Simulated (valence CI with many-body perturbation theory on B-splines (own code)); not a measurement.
# Og105+: what each term of the Hamiltonian does

Calculated by configuration interaction combined with many-body perturbation theory (CI+MBPT): three valence electrons over a frozen Dirac-Fock core [Ne], a basis of 11 s, 11 p, 9 d, 7 f, 5 g, 2 h, 1 i functions for each j, with the one-electron correlation potential Σ1 (screened to all orders), the two-electron term Σ2, the three-electron term Σ3, Breit, model QED; selected single and double excitations, second order for the rest (own B-spline code, finite nucleus).

The last digits are not significant, and no measured levels were compared; by estimate large intervals hold to a few tenths of a per cent, small ones and those within an open d or f shell to about a per cent. The start configuration was taken from a lighter ion of the sequence.

Each rung adds one term. CI alone is the Dirac-Coulomb CI over the frozen core; QED comes last and gives the full result, which names the levels. Energies are above (3s^2 3p1/2) J=1/2 on the same rung, in eV.

Levels are named by their leading jj configuration (3d3/2^4 stands for four electrons in 3d with j = 3/2), which in mixed levels can hold well under half, so a name can repeat and another be missing. Letters in brackets count levels of one name in rising energy.

```csv
Level,CI alone
(3s 3p1/2^2) J=1/2,315.7
(3s^2 3p3/2) J=3/2,4173.5
(3s 3p1/2 3p3/2) J=3/2 [a],4426.5
(3s 3p1/2 3p3/2) J=5/2,4464.7
(3s 3p1/2 3p3/2) J=3/2 [b],4497.4
(3s 3p1/2 3p3/2) J=1/2,4516.3
(3s^2 3d3/2) J=3/2,4613.0
(3s 3p1/2 3d3/2) J=3/2 [a],4801.9
(3p1/2^2 3p3/2) J=3/2,4828.4
(3s 3p1/2 3d3/2) J=5/2,4853.3
(3s 3p1/2 3d3/2) J=1/2,4908.1
(3s 3p1/2 3d3/2) J=3/2 [b],4929.3
(3p1/2^2 3d3/2) J=3/2,5198.8
(3s^2 3d5/2) J=5/2,5298.1
(3s 3p1/2 3d5/2) J=5/2 [a],5555.7
(3s 3p1/2 3d5/2) J=7/2,5591.2
```

(1) What do these energies become with core correlation, Breit and QED?

(2) How does the ionisation energy move along the ladder, and which term matters most?

Results:

(1) (3s 3p1/2^2) J=1/2 323.1 (+7.49); (3s^2 3p3/2) J=3/2 4128.3 (-45.25); (3s 3p1/2 3p3/2) J=3/2 [a] 4387.6 (-38.88); (3s 3p1/2 3p3/2) J=5/2 4421.2 (-43.53); (3s 3p1/2 3p3/2) J=3/2 [b] 4453.9 (-43.50); (3s 3p1/2 3p3/2) J=1/2 4476.3 (-40.03); (3s^2 3d3/2) J=3/2 4559.8 (-53.24); (3s 3p1/2 3d3/2) J=3/2 [a] 4759.3 (-42.59); (3p1/2^2 3p3/2) J=3/2 4787.6 (-40.77); (3s 3p1/2 3d3/2) J=5/2 4800.9 (-52.36); (3s 3p1/2 3d3/2) J=1/2 4860.3 (-47.77); (3s 3p1/2 3d3/2) J=3/2 [b] 4882.2 (-47.16); (3p1/2^2 3d3/2) J=3/2 5158.5 (-40.31); (3s^2 3d5/2) J=5/2 5233.4 (-64.75); (3s 3p1/2 3d5/2) J=5/2 [a] 5498.0 (-57.72); (3s 3p1/2 3d5/2) J=7/2 5527.6 (-63.61).

(2) CI alone 22885, + Σ1 22887, + Σ2 22887, + Σ3 22887, + Breit 22819, + QED 22809 eV. The largest step is Breit, -68 eV.

Time and hardware: the calculation behind this needed 1.8 min (wall time) on one thread of Arm Neoverse V1. The host was shared with other jobs, which can slow a run.
